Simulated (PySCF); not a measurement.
Members of one series of related molecules.

All values: B3LYP/def2-SVPD (PySCF) at PBE0-D3(BJ)/def2-SVP geometries, gas phase, one conformer each. Core orbitals are frozen in the response; Δα² is half the sum of the squared differences of the principal polarisabilities. Atoms past krypton carry effective core potentials.

Task: Rank by HOMO–LUMO gap, highest first.
A. `[Cl][Zr+]1234([Cl])([Cl])<-[cH]5[cH]->1[cH]->2[n-]->3[cH]->45` (Zr(eta5-pyrrolyl)Cl3)
B. `CO[c-]12->[Zr+]345([Cl])([Cl])([Cl])<-[cH]([cH]->3[cH]->41)[cH]->52` (Zr(C5H4OMe)Cl3)
C. `O[c-]12->[Zr+]345([Cl])([Cl])([Cl])<-[cH]([cH]->3[cH]->41)[cH]->52` (Zr(C5H4OH)Cl3)

Result: A (5.37 eV), C (4.93 eV), B (4.79 eV).

Task: Rank by polarisability anisotropy Δα, lowest first.
A. Zr(C5H4OMe)Cl3 (`CO[c-]12->[Zr+]345([Cl])([Cl])([Cl])<-[cH]([cH]->3[cH]->41)[cH]->52`)
B. Zr(C5H4CH2OH)Cl3 (`OC[c-]12->[Zr+]345([Cl])([Cl])([Cl])<-[cH]([cH]->3[cH]->41)[cH]->52`)
C. Zr(C5H4OH)Cl3 (`O[c-]12->[Zr+]345([Cl])([Cl])([Cl])<-[cH]([cH]->3[cH]->41)[cH]->52`)

Result: C (1.61 Å³), B (3.20 Å³), A (3.56 Å³).

All values together:

```tsv
SMILES	formula	μ (D)	HOMO (eV)	LUMO (eV)	α (Å³)	Δα (Å³)	electrons	α per electron (Å³)	ΔSCF removal energy (eV)
OC[c-]12->[Zr+]345([Cl])([Cl])([Cl])<-[cH]([cH]->3[cH]->41)[cH]->52	C6H7Cl3OZr	4.45	-7.72	-2.41	22.31	3.20	142	0.157	–
O[c-]12->[Zr+]345([Cl])([Cl])([Cl])<-[cH]([cH]->3[cH]->41)[cH]->52	C5H5Cl3OZr	3.59	-7.40	-2.47	20.41	1.61	134	0.152	9.22
[Cl][Zr+]1234([Cl])([Cl])<-[cH]5[cH]->1[cH]->2[n-]->3[cH]->45	C4H4Cl3NZr	4.16	-8.11	-2.74	18.95	1.52	126	0.150	9.92
CO[c-]12->[Zr+]345([Cl])([Cl])([Cl])<-[cH]([cH]->3[cH]->41)[cH]->52	C6H7Cl3OZr	4.74	-7.06	-2.27	22.36	3.56	142	0.157	–
```

Conformers: `OC[c-]12->[Zr+]345([Cl])([Cl])([Cl])<-[cH]([cH]->3[cH]->41)[cH]->52` (singlet state); `O[c-]12->[Zr+]345([Cl])([Cl])([Cl])<-[cH]([cH]->3[cH]->41)[cH]->52` (singlet state); `[Cl][Zr+]1234([Cl])([Cl])<-[cH]5[cH]->1[cH]->2[n-]->3[cH]->45` (singlet state); `CO[c-]12->[Zr+]345([Cl])([Cl])([Cl])<-[cH]([cH]->3[cH]->41)[cH]->52` (singlet state).

A dash marks a removal energy that wasn't run or isn't settled.

Time and hardware: 4 timed runs behind this (TDDFT B3LYP/def2-SVPD; inputs of 13 to 18 atoms) took 5.6 to 17 min of wall time each, on one thread of Intel Xeon at 2.5 GHz. The hosts were shared with other jobs, which can slow a run.
